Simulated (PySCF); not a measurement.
# Structure elucidation problem

Molecular formula: C₅H₁₀OSi. Simulated spectra:

¹H NMR (400 MHz, computed): δ 4.81 (s, 3H), 2.74 (m, 1H), 1.68 (s, 3H), 1.52 (m, 1H), 0.88 (m, 1H), -0.12 (m, 1H).

¹³C{¹H} NMR (computed): δ 69.7, 19.2, 10.7, 9.2, 7.5.

[PySCF 2.14: geometry from GFN2-xTB; NMR shieldings at PBE0/pcSseg-1/GIAO; relativity neglected; one conformer; no solvent model; one averaged value for each set of equivalent atoms]

References, each an isolated molecule treated in the same way: ¹H (31.72 ppm), ¹³C (186.93 ppm) vs TMS.

Q: Which of these isomers gave the spectra?
A. CC1=CC[Si@]1(C)O
B. O=C[SiH2]C1CCC1
C. C/C=C\C=C/O[SiH3]
D. C=CO/C([SiH3])=C/C
E. C[C@@]12C[C@@H]1[C@H]2O[SiH3]
F. C[C@@H]1OC=C[Si@H]1C

A: E. 

1. Rings plus π bonds: 2 (2 rings in the answer).
2. 5 carbon signals for 5 carbons: no two carbons are equivalent.
3. Carbon types of the structure: 1 × C, 2 × CH, 1 × CH2, 1 × CH3, leaving 3 H on heteroatoms.
4. δC 69.7, 19.2, 10.7, 7.5: three-membered-ring carbon.
5. δC 9.2: methyl carbon; saturated and bonded to C and H only.
6. δH 4.81: hydrogen on a silicon bonded to O.
7. δH 2.74, 1.52, 0.88, -0.12: hydrogen on a three-membered-ring carbon.
8. δH 1.68: hydrogen on a methyl carbon; far from electronegative atoms and π systems.

The others: CC1=CC[Si@]1(C)O would give 5 signals for carbon-bound and other non-exchanging H, not 6; O=C[SiH2]C1CCC1 would give 4 carbon signals, not 5; C[C@@H]1OC=C[Si@H]1C has carbons computed at 171.1, 91.9, 70.5, 22.3, -1.7, with a different DEPT pattern; C/C=C\C=C/O[SiH3] has carbons computed at 146.0, 130.8, 128.1, 114.3, 16.7, with a different DEPT pattern; C=CO/C([SiH3])=C/C has carbons computed at 159.0, 155.8, 121.9, 98.3, 18.1.

Shifts are as computed. Against solution values, carbons near 30 ppm lie about +3 ppm off and those near 130 ppm about +5 ppm. Of 1211 compounds with measured shifts, 218 miss one by over three times the rms of a fit or turn the order of signals round; such compounds aren't used in these exercises. No couplings were computed; multiplicities are counted from neighbouring protons, with m where these are inequivalent, close in shift, in a saturated or five-membered ring or joined by F or P, and br s for small geminal =CH2 splittings.

Cost: 6 timed runs behind this (PBE0/pcSseg-1 NMR shielding; inputs of 17 atoms) needed 19 to 89 s of wall time each (median 34 s), on one thread of various AMD EPYC, Arm Neoverse and Intel Xeon processors (where recorded). Some hosts were shared, so the times are rough.
